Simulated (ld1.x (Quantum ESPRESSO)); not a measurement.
# Wu–Cohen PAW dataset for neptunium (Np), scalar-relativistic all-electron reference.

- Element: neptunium
- Generator: ld1.x (Quantum ESPRESSO) 7.5
- Type: PAW
- Functional: Wu–Cohen
- Relativity: scalar-relativistic
- Frozen core: [Xe] 4f14 5d10
- Valence charge: 15
- Reference configuration: 5f4 6s2 6p6 6d1 7s2 7p0
- Partial waves: 6s (bound): rcut 2.30, rcutus 2.45 bohr; 7s (bound): rcut 2.30, rcutus 2.45 bohr; 6p (bound): rcut 2.75, rcutus 2.95 bohr; 7p (bound, empty): rcut 2.75, rcutus 2.95 bohr; 6d (bound): rcut 3.25, rcutus 4.15 bohr; 6d channel at 1 Ry: rcut 3.25, rcutus 4.15 bohr; 5f (bound): rc 0.45 bohr; 5f channel at 1.8 Ry: rc 0.45 bohr
- Local potential: all-electron potential smoothed inside 3.00 bohr (lloc = -1)
- Core correction: Bessel-smoothed model core inside 0.40 bohr
- Augmentation charge: PSQ, radius 0.40 bohr

All-electron outer shells of the reference configuration (Wu–Cohen, scalar-relativistic, ld1.x):

```json
{"shell": "5p", "level (eV)": "-217.32", "outermost node (bohr)": "0.40", "outermost maximum (bohr)": "0.69"}
{"shell": "5d", "level (eV)": "-104.61", "outermost node (bohr)": "0.42", "outermost maximum (bohr)": "0.78"}
{"shell": "6s", "level (eV)": "-49.98", "outermost node (bohr)": "0.76", "outermost maximum (bohr)": "1.32"}
{"shell": "6p", "level (eV)": "-23.99", "outermost node (bohr)": "0.87", "outermost maximum (bohr)": "1.58"}
{"shell": "7s", "level (eV)": "-4.34", "outermost node (bohr)": "1.71", "outermost maximum (bohr)": "3.42"}
{"shell": "5f", "level (eV)": "-4.26", "outermost node (bohr)": "0.43", "outermost maximum (bohr)": "1.02"}
{"shell": "6d", "level (eV)": "-2.29", "outermost node (bohr)": "1.05", "outermost maximum (bohr)": "2.35"}
{"shell": "7p", "level (eV)": "-1.09", "outermost node (bohr)": "2.17", "outermost maximum (bohr)": "4.79"}
```

**Question.** Does this generation succeed?

**Answer.** No. ld1.x (Quantum ESPRESSO) 7.5 stopped with "invmat: error in DGETRF": a PAW channel has rcut = rcutus, so it is not pseudised and its block of the matrix B = ⟨φ|χ⟩ is zero.

Timing: the calculation behind this lasted 0.61 s of wall time on one thread (processor not recorded).
